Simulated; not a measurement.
The numbers below are computed, except where a source is named.
Bk, configuration [Rn] 5f9 7s1 7d1 (not the ground configuration). Level of theory: scalar-relativistic Kohn-Sham, LDA (Slater exchange, Perdew-Wang correlation), spin-polarised, spherical densities, point nucleus; open shells are filled with parallel spins first (spin-orbit coupling, left out, can overturn this in heavy ions) (a radial shooting solver on a logarithmic mesh with Libxc functionals).

Radial electron density D(r) = 4 pi r^2 rho(r):

r (bohr),D(r) (e/bohr),spin D(r)
0.001266,39.29,0.000854
0.001509,47.98,0.00103
0.001814,58.52,0.00123
0.002163,69.95,0.00143
0.002579,82.51,0.00163
0.0031,96.40,0.00182
0.003697,109.7,0.00195
0.004444,122.7,0.00200
0.005299,133.0,0.00192
0.006319,140.0,0.00168
0.007595,142.8,0.00125
0.009057,140.7,0.000700
0.0108,135.1,0.0000958
0.01298,128.1,-0.000411
0.01548,124.3,-0.000556
0.01861,127.8,-0.000156
0.02219,140.7,0.000742
0.02646,161.1,0.00179
0.0318,182.7,0.00230
0.03792,193.5,0.00168
0.04558,187.6,0.000810
0.05436,169.7,0.00392
0.06481,154.9,0.0200
0.07791,158.3,0.0671
0.0929,177.0,0.163
0.1108,188.4,0.333
0.1332,171.3,0.606
0.1588,137.6,0.930
0.1909,118.9,1.21
0.2276,128.9,1.24
0.2714,138.9,0.898
0.3262,119.0,0.314
0.389,81.23,-0.00150
0.4638,54.66,0.401
0.5575,47.35,1.70
0.6648,44.98,3.33
0.7991,36.64,4.61
0.9529,26.59,4.88
1.136,19.18,4.21
1.366,13.93,2.96
1.629,9.627,1.81
1.958,5.673,1.02
2.334,2.976,0.671
2.784,1.455,0.540
3.346,0.7093,0.435
3.99,0.3720,0.302
4.758,0.1863,0.171
5.719,0.09185,0.0888
6.819,0.07231,0.0717
8.197,0.09054,0.0904
9.775,0.1102,0.110
11.66,0.1064,0.106
14.01,0.07362,0.0736
16.71,0.03533,0.0353
19.92,0.01108,0.0111
23.95,0.002008,0.00201
28.55,0.0002386,0.000239

D(r) has 5 maxima, at r = 0.00766, 0.0392, 0.111, 0.269, 10.4 bohr, and minima at 0.0159, 0.0691, 0.192, 6.66 bohr, inside which lie 1.82, 10.76, 30.16, 96.06 electrons.

The calculation behind this needed 0.41 s on one thread (processor not recorded).
